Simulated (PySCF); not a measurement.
Computed with PySCF with PBE0-D3(BJ)/def2-TZVP. Gas-phase values, no solvent. 

Reference species (SMILES): `C[SiH]1[SiH2][SiH2]1` (neutral, multiplicity 1).

| Quantity | Result |
|---|---|
| HOMO | -6.68 eV |
| dipole moment | 1.18 D |
| LUMO | -1.01 eV |

After one change: the HOMO increases by 0.93 eV; the dipole moment goes up by 0.22 D; the LUMO drops by 0.65 eV.

What was changed between the two runs? The new species is one of these.
A. `C1[SiH2][SiH2][SiH2]1`
B. `C/[SiH]=[SiH]\[SiH3]`
C. `[SiH2]=C([SiH3])[SiH3]`
D. `[SiH3][Si@@H]1C[SiH2]1`

B, `C/[SiH]=[SiH]\[SiH3]`
